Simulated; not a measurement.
C$_{6}$H$_{13}$, charge +1, singlet, at a GFN2-xTB geometry (a state made from the parent by changing its charge); the program with REVPBE/STO-3G.

Here is a job for the program.
Input:
```yaml
crystal:
  periodic: [false, false, false]
  atoms:
    - {symbol: C, position_ang: [-2.68553839, 0.32747214, 0.07489100]}
    - {symbol: C, position_ang: [-1.40792700, 0.38506938, -0.62675401]}
    - {symbol: C, position_ang: [-0.44259839, -0.67273470, -0.60971474]}
    - {symbol: C, position_ang: [0.20168605, 0.23508956, 0.50384375]}
    - {symbol: C, position_ang: [1.67857842, 0.52058965, 0.20664098]}
    - {symbol: C, position_ang: [2.51676723, -0.74611260, 0.31022722]}
    - {symbol: H, position_ang: [-2.70840184, -0.41807609, 0.86674351]}
    - {symbol: H, position_ang: [-3.41894016, 0.02097921, -0.68203468]}
    - {symbol: H, position_ang: [-3.02297345, 1.29426897, 0.44477559]}
    - {symbol: H, position_ang: [-1.25055698, 1.21106013, -1.31321881]}
    - {symbol: H, position_ang: [0.20187877, -0.77017089, -1.47590578]}
    - {symbol: H, position_ang: [-0.76864188, -1.63542649, -0.23299254]}
    - {symbol: H, position_ang: [0.05103654, -0.26451498, 1.46145091]}
    - {symbol: H, position_ang: [-0.29043690, 1.22369428, 0.60711620]}
    - {symbol: H, position_ang: [1.78764034, 0.96450619, -0.78363911]}
    - {symbol: H, position_ang: [2.03403421, 1.24982363, 0.93690453]}
    - {symbol: H, position_ang: [2.23465583, -1.48416489, -0.43531127]}
    - {symbol: H, position_ang: [2.42270983, -1.19313211, 1.29631335]}
    - {symbol: H, position_ang: [3.56218835, -0.49508757, 0.15499300]}
basis:
  gaussian:
    orbitals: STO-3G
hamiltonian:
  xc: revpbe
total_charge: 1
```

What the program printed (banner, timings and long lists left out):

```
Functional definition: revPBE
608 factors; integrals over basis functions are off by at most 4.2e-5 eV
mean field evaluation 1: about -6348.0938 eV, gradient 1.7e1 eV
mean field evaluation 2: about -6345.4202 eV, gradient 3.3e1 eV
mean field evaluation 4: about -6349.0072 eV, gradient 1.1e0 eV
mean field evaluation 8: about -6348.8077 eV, gradient 2.1e-2 eV
mean field -6348.80767058 eV, -233.3143785176 hartree, gradient 3.2e-5 eV, S^2 0.000000; 0 other end points of the search recorded, 0 dependent functions left out
reference -6348.80771065 eV, -233.3143799901 hartree; 24, 24 occupied and 19, 19 virtual orbitals, 608 factors
Total energy: -6348.80771065 eV, -233.3143799901 hartree
```
